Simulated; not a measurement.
Compare A (`CS[SiH](O)S`) with its isomer B (`OC([SiH3])(S)S`).

Gas-phase electronic energies from the program, PBE0-D4/def2-TZVP geometries. CBS: MP2 limit from def2 TZ/QZ plus the TZ coupled-cluster correction, frozen cores. DFT in def2-TZVPP. B3LYP here is the variant with VWN-RPA as its local correlation; programs differ in this. Each species was taken in one conformer, which may not be the lowest.

A:

Z-matrix (Å, degrees):
```
C
S 1 1.819
H 1 1.090 2 110.9
H 1 1.089 2 111.0 3 122.7
H 1 1.089 2 106.7 3 -118.6
Si 2 2.119 1 99.1 3 -56.4
S 6 2.133 2 106.1 1 168.1
O 6 1.640 2 115.3 1 -72.2
H 6 1.480 2 109.4 1 44.1
H 7 1.344 6 93.8 2 -36.6
H 8 0.960 6 116.7 2 -58.7
```

B:

Z-matrix (Å, degrees):
```
C
Si 1 1.924
S 1 1.821 2 106.3
O 1 1.415 2 109.8 3 -120.7
S 1 1.802 2 106.7 3 122.5
H 2 1.483 1 111.2 3 -65.9
H 2 1.481 1 107.6 3 172.4
H 2 1.486 1 106.3 3 54.2
H 3 1.345 1 97.0 2 166.8
H 4 0.964 1 107.0 2 82.1
H 5 1.346 1 95.8 2 173.4
```

Task: Which isomer does CCSD(T)/CBS put lower? Give the gap. (An estimate is asked.)

Result: the program gave: A, by 90.0 kcal/mol.

Task: Give E(B) − E(A) in kcal/mol with CCSD(T)/def2-TZVPP, B3LYP, B2PLYP, B3LYP-D4, HF/def2-TZVPP, PBE-D4, CCSD/def2-TZVPP. (Best estimate.)

Result: The calculation gave: CCSD(T)/def2-TZVPP 88.6, B3LYP 89.9, B2PLYP 90.6, B3LYP-D4 88.6, HF/def2-TZVPP 95.5, PBE-D4 85.8, CCSD/def2-TZVPP 90.0. None reverses the order clearly.

Largest T1 diagnostic: 0.013.

The D4 term adds −1.2 kcal/mol with B3LYP and −0.6 kcal/mol with PBE0; it sums over pairs of atoms, weighted by their polarisabilities, and B3LYP, whose exchange is more repulsive, gets the larger term. In def2-TZVPP, CCSD(T) changes the Hartree–Fock value by −6.9 kcal/mol (the triples alone add −1.3 kcal/mol) and MP2 changes it by −4.2 kcal/mol.

Wall times of runs on species here (11 atoms): PBE-D4/def2-TZVPP single point (2 runs), 2.7 to 3.1 s each; PBE0-D4/def2-TZVPP single point (2 runs), 3.5 to 4.1 s each; B3LYP-D4/def2-TZVPP single point (2 runs), 5.5 to 6 s each; PBE0-D4/def2-TZVP relaxation (2 runs), 51 to 55 s each; CCSD(T)/def2-TZVPP single point (2 runs), 58 s to 3.3 min each; PBE0-D4/def2-TZVP vibrational analysis, 2.3 min. They ran on 4 threads of Arm Neoverse V1 or Intel Xeon 6975P-C. The hosts were shared, so the times are rough. The program was a development build.
